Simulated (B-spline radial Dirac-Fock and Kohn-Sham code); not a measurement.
Internal conversion coefficients of Bk at 100 keV

Z = 97 (berkelium), transition energy 100 keV. Method: a Dirac-Hartree-Slater potential of the neutral atom with a Latter tail (no hole, which puts coefficients of high multipoles low close above an edge), finite nucleus with surface currents. Computed with a radial atomic solver. The K shell is not open to conversion at this energy. Subshells that would emit electrons below 1 keV are left out.

```tsv
subshell	electron energy (keV)	E1	E4	E5	M3	M5
L1	74.74	0.0477	131	1230	480	23700
L2	75.63	0.0339	3030	31700	64.2	4490
L3	80.56	0.0276	1480	15200	926	246000
M1	93.45	0.0113	56.9	638	163	13100
M2	93.86	0.00781	1110	13900	23.3	2330
M3	95.02	0.00683	498	5520	307	114000
M4	95.65	0.000640	211	8100	5.22	3120
M5	95.87	0.000686	189	5880	4.30	23200
total		0.146	7530	96200	2170	495000
```

Problem. For a pure E1 transition, what fraction of decays emits a photon?

Solution. 1/(1 + α) = 0.872 with the total α = 0.146; the total includes the outer subshells that are not listed.
